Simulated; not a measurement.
Reaction (substitution at a C–Si bond): `BOC[SiH2]Br` + NH₃ → `BOCN` + `[SiH3]Br`

Gas-phase electronic energies from the program, PBE0-D4/def2-TZVP geometries. CCSD(T)/CBS is the MP2 limit (def2-TZVPP, def2-QZVPP) plus CCSD(T) − MP2 in def2-TZVPP, frozen cores. This one scheme is used for every species. DFT in def2-TZVPP. B3LYP here is the variant with VWN-RPA as its local correlation; programs differ in this. For Br outer-core shells are correlated without core-valence functions, which leaves a few kJ/mol of doubt a bond. Scalar relativity is left out up to krypton. Each species was taken in one conformer, which may not be the lowest.

CCSD(T)/CBS gives +0.33 eV.

Another level gave +0.30 eV. Which?
A. B2PLYP/def2-TZVPP
B. B3LYP/def2-TZVPP
C. HF/def2-TZVPP
D. ωB97M-V/def2-TZVPP

D. ωB97M-V 0.30, B2PLYP 0.24, B3LYP 0.20, HF/def2-TZVPP 0.13 eV.

Largest T1 diagnostic among the species: 0.013.

In def2-TZVPP, CCSD(T) changes the Hartree–Fock value by +0.16 eV (the triples alone add +0.02 eV) and MP2 changes it by +0.19 eV. The D4 term adds +0.10 eV with B3LYP and +0.05 eV with PBE0; it sums over pairs of atoms, weighted by their polarisabilities, and B3LYP, whose exchange is more repulsive, gets the larger term.

CCSD(T)/CBS has its own doubt, a few kJ/mol and more with outer-core shells, so smaller differences from it don't rank the levels.

Wall times of runs on species here (4 to 11 atoms): PBE0-D4/def2-TZVPP single point (4 runs), 0.46 to 3.1 s each; wB97M-V/def2-TZVPP single point (4 runs), 1.9 to 11 s each; PBE0-D4/def2-TZVP vibrational analysis (3 runs), 7.5 s to 2 min each; CCSD(T)/def2-QZVPP single point (2 runs), 10 to 89 s each. They ran on 2 to 4 threads of various AMD EPYC and Arm Neoverse processors. The hosts were shared with other jobs. The program was a development build.
